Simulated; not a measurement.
Results of a calculation; reference values are marked as such.
Problem. Species: the rutherfordium ion Rf13+. Configuration: [Rn] 5f5. Code: a radial shooting solver on a logarithmic mesh with Libxc functionals. Model: Dirac Kohn-Sham, BLYP, spin-unpolarised, spherical densities, finite nucleus; open shells fill j = l - 1/2 first; Fermi nuclear charge, rms radius 5.95 fm (estimated from 0.836 A^(1/3) + 0.57 fm). Some entries of the table are withheld. Estimate them.

orbital,occ.,eigenvalue (eV),<1/r> (bohr^-1),<r> (bohr)
1s1/2,2,-157399.4,155.8,0.01125
2s1/2,2,-31098.96,40.68,0.04625
2p1/2,2,-30189.74,40.87,0.03662
2p3/2,4,-22997.96,26.31,0.04863
3s1/2,2,-8350.247,14.53,0.1214
3p1/2,2,-7918.814,14.48,0.1130
3p3/2,4,-6209.600,10.61,0.1344
3d3/2,4,(1),10.51,0.1151
3d5/2,6,(2),9.848,0.1211
4s1/2,2,-2471.695,6.229,0.2611
4p1/2,2,-2267.084,6.133,0.2573
4p3/2,4,-1793.885,4.808,0.2974
4d3/2,4,-1472.599,4.639,0.2899
4d5/2,6,-1390.643,4.403,0.3011
4f5/2,6,-968.1200,(3),0.2818
4f7/2,8,-944.7567,(4),0.2870
5s1/2,2,-785.1894,2.874,0.5215
5p1/2,2,-697.4488,2.771,(5)
5p3/2,4,-566.4774,2.272,(6)
5d3/2,4,-436.2983,2.082,0.6493
5d5/2,6,-416.1306,1.992,0.6721
6s1/2,2,-301.0876,1.375,1.016
6p1/2,2,-267.8090,1.295,1.069
5f5/2,5,-263.0229,1.669,0.7729
5f7/2,0,-258.7371,1.638,0.7852
6p3/2,4,-232.8165,1.104,1.209

Solution. 
(1) 3d3/2 eigenvalue (eV): -5532.549
(2) 3d5/2 eigenvalue (eV): -5215.144
(3) 4f5/2 <1/r> (bohr^-1): 4.178
(4) 4f7/2 <1/r> (bohr^-1): 4.090
(5) 5p1/2 <r> (bohr): 0.5332
(6) 5p3/2 <r> (bohr): 0.6101

Cost: the run behind this needed 0.24 s on one thread (processor not recorded).
